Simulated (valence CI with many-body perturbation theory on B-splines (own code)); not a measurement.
## Energy levels of Mc LXVI

Calculated by configuration interaction combined with many-body perturbation theory (CI+MBPT): four valence electrons over a frozen Dirac-Fock core [Kr] 4d10, radial functions for each j: 7 s, 7 p, 7 d, 7 f, 4 g, 2 h, with the one-electron correlation potential Σ1 (screened to all orders), the two-electron term Σ2, the three-electron term Σ3, Breit, model QED; selected single and double excitations, second order for the rest, scaled by the run's own slope (own B-spline code, finite nucleus).

No measured spectrum was set against this ion. As an estimate, large intervals hold to a few tenths of a per cent, small ones and those within an open d or f shell to about a per cent. The list stops below the first excitations out of the core. The start configuration was taken from a lighter ion of the sequence.

Levels 91 to 107 of 107, with energies above the lowest level, (4f5/2^4) J=4. "Leading %" is the weight of the configuration and term that name the level; weights of strongly mixed levels are sums over their largest components and can fall short. In the jj column 3d3/2^4 stands for four electrons in 3d with j = 3/2. Lifetimes count E1, E2, E3, M1 and M2 decay at the calculated energies, and are blank where another channel may lead or the interval is too uncertain; long ones can be off by a factor of two.

```
No.  Configuration  Term  J  E (cm⁻¹)  Leading %             Leading jj  Lifetime  Second component
 91            4f4    1F  3   1426900         49   4f5/2 4f7/2^3 (98 %)    651 ns       20 % 4f4 3D
 92            4f4    3G  5   1429300         42   4f5/2 4f7/2^3 (98 %)    530 ns       28 % 4f4 3H
 93            4f4    1G  4   1508700         52   4f5/2 4f7/2^3 (90 %)    579 ns       25 % 4f4 3F
 94            4f4    3F  3   1519400         65  4f5/2 4f7/2^3 (100 %)    535 ns       17 % 4f4 3D
 95            4f4    1I  6   1521500         59   4f5/2 4f7/2^3 (98 %)    526 ns       23 % 4f4 3H
 96            4f4    3H  5   1544100         52   4f5/2 4f7/2^3 (98 %)    631 ns       43 % 4f4 1H
 97            4f4    3P  1   1558100         81   4f5/2 4f7/2^3 (99 %)    464 ns       16 % 4f4 3D
 98            4f4    1S  0   1568300         73   4f5/2 4f7/2^3 (73 %)    693 ns       23 % 4f4 3P
 99            4f4    1D  2   1578700         57   4f5/2 4f7/2^3 (82 %)    580 ns       24 % 4f4 3P
100            4f4    3K  8   1627600         48         4f7/2^4 (99 %)    294 ns       25 % 4f4 5I
101            4f4    3G  5   1703800         39         4f7/2^4 (96 %)    288 ns       21 % 4f4 1H
102            4f4    1D  2   1706900         27         4f7/2^4 (97 %)    285 ns       26 % 4f4 3D
103            4f4    3H  6   1778600         49         4f7/2^4 (96 %)    258 ns       18 % 4f4 1I
104            4f4    3F  4   1790200         41         4f7/2^4 (97 %)    261 ns       24 % 4f4 1G
105            4f4    3F  4   1800800         31         4f7/2^4 (93 %)    276 ns       27 % 4f4 1G
106            4f4    1D  2   1878000         33         4f7/2^4 (93 %)    253 ns       23 % 4f4 3D
107            4f4    3P  0   2022200         55         4f7/2^4 (92 %)    211 ns       42 % 4f4 1S
```

Where two levels of one J and parity lie close, their mixing, g and order are uncertain.

The calculation behind this took 86 s of wall time on one thread of Intel Xeon at 2.3 GHz. The host was shared with other jobs, which can slow a run.
